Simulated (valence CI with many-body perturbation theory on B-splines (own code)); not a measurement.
## Cf³⁴⁺: key properties

Level of theory: valence CI with perturbative core correlation (CI+MBPT): four valence electrons over a frozen Dirac-Fock core [Kr] 4d10 4f14, a basis of 11 s, 11 p, 9 d, 7 f, 5 g, 2 h, 1 i functions for each j, with the one-electron correlation potential Σ1 (screened to all orders), the two-electron term Σ2, the three-electron term Σ3, Breit, model QED; selected single and double excitations, second order for the rest (own B-spline code, finite nucleus).

No measured spectrum was set against this ion. As an estimate, large intervals hold to a few tenths of a per cent, small ones and those within an open d or f shell to about a per cent. The list stops below the first excitations out of the core.

Levels are named by their leading jj configuration (3d3/2^4 stands for four electrons in 3d with j = 3/2), which in mixed levels can hold well under half, so a name can repeat and another be missing.

Rates and lifetimes use the calculated energies. Strong lines usually hold to 10 to 20 %, long lifetimes can be off by a factor of two.

(1) What is the ground level?

(2) How well does LS coupling describe the low levels?

(3) Name the longest-lived excited levels whose lifetime is computed, and their main decay.

(4) Where does the other parity begin?

(5) Among levels below 1826700 cm⁻¹, which E1 lines absorb most strongly from the ground level?

(6) What is the ionisation energy?

Results:

(1) (5s^2 5p1/2^2) J=0, composition 69 % 5s2 5p2 3P + 31 % 5s2 5p2 1S.

(2) Among the lowest 7 levels the leading LS term, summed over configurations, holds 64 % on average. For single configurations the figures are 64 % in LS and 99 % in jj coupling. Terms mix most in the J = 1 level at 1560600 cm⁻¹, where the leading one holds 34 %.

(3) (5s^2 5p1/2 5p3/2) J=2 at 866920 cm⁻¹ lives 908 ns, mostly by E2 to (5s^2 5p1/2^2) J=0; (5s^2 5p1/2 5p3/2) J=1 at 843570 cm⁻¹ lives 145 ns, mostly by M1 to (5s^2 5p1/2^2) J=0.

(4) At (5s 5p1/2^2 5p3/2) J=2, 1483100 cm⁻¹.

(5) to (5s 5p1/2^2 5p3/2) J=1 at 6.408 nm, f = 1.06.

(6) 1260.6 eV; NIST lists 1250 ± 60 eV (theoretical).

The run behind this needed 87 s of wall time on one thread of Arm Neoverse V2. The host was shared, so the time is rough.
